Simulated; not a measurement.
System: WF$_{2}$, charge 0, multiplicity 5. The spin state was set by rule; other spins were not relaxed. SMILES: [W]([F])[F]

Atoms: W1, F2, F3. Bonds: W1-F2, W1-F3.

Optimised bond lengths (Å) and angles (degrees) at several levels: PBE/def2-TZVP with the program; wB97X-V/def2-TZVP with the program; MP2/def2-TZVP with the program.

```
coordinate  PBE/def2-TZVP  wB97X-V/def2-TZVP  MP2/def2-TZVP
----------  -------------  -----------------  -------------
W1-F2               1.893              1.888          1.899
F2-W1-F3            139.8              140.3          142.9
```
